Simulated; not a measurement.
The numbers below are computed, except where a source is named.
Neutral darmstadtium, configuration [Hg] 5f14 6p4 6d9 7s1 7d2 (a chosen configuration; the ground configuration is not known). Level of theory: Dirac Kohn-Sham, PBE, spin-unpolarised, spherical densities, finite nucleus; open shells fill j = l - 1/2 first; Fermi nuclear charge, rms radius 6.05 fm (estimated from 0.836 A^(1/3) + 0.57 fm) (a radial shooting solver on a logarithmic mesh with Libxc functionals).

Unscreened Slater integrals over Kohn-Sham orbitals (cm^-1). Large and small components are both included. Empty in this configuration: 7p1/2.

\begin{tabular}{lr}
integral & value \\ \hline
F0(7d3/2,7d3/2) & 28095 \\
F2(7d3/2,7d3/2) & 15002 \\
F0(7d3/2,6d5/2) & 36223 \\
F2(7d3/2,6d5/2) & 5343.5 \\
G2(7d3/2,6d5/2) & 1041.5 \\
G4(7d3/2,6d5/2) & 864.05 \\
F0(7d3/2,7s1/2) & 35751 \\
G2(7d3/2,7s1/2) & 1784.9 \\
F0(7d3/2,6d3/2) & 36315 \\
F2(7d3/2,6d3/2) & 4923.0 \\
G0(7d3/2,6d3/2) & 787.70 \\
G2(7d3/2,6d3/2) & 1001.4 \\
F0(7d3/2,7p1/2) & 35343 \\
G1(7d3/2,7p1/2) & 5086.2 \\
F0(6d5/2,6d5/2) & 112430 \\
F2(6d5/2,6d5/2) & 60030 \\
F4(6d5/2,6d5/2) & 40277 \\
F0(6d5/2,7s1/2) & 94256 \\
G2(6d5/2,7s1/2) & 34610 \\
F0(6d5/2,6d3/2) & 115860 \\
F2(6d5/2,6d3/2) & 61710 \\
G2(6d5/2,6d3/2) & 61397 \\
G4(6d5/2,6d3/2) & 41257 \\
F0(6d5/2,7p1/2) & 83018 \\
G3(6d5/2,7p1/2) & 19600 \\
F0(7s1/2,7s1/2) & 84628 \\
F0(7s1/2,6d3/2) & 95939 \\
G2(7s1/2,6d3/2) & 30913 \\
F0(7s1/2,7p1/2) & 76751 \\
G1(7s1/2,7p1/2) & 51046 \\
F0(6d3/2,6d3/2) & 119700 \\
F2(6d3/2,6d3/2) & 64017 \\
F0(6d3/2,7p1/2) & 84103 \\
G1(6d3/2,7p1/2) & 23383 \\
F0(7p1/2,7p1/2) & 70991 \\
\end{tabular}

Timing: the run behind this took 0.23 s of wall time on one thread of AMD EPYC 7R43. The host was shared with other jobs.
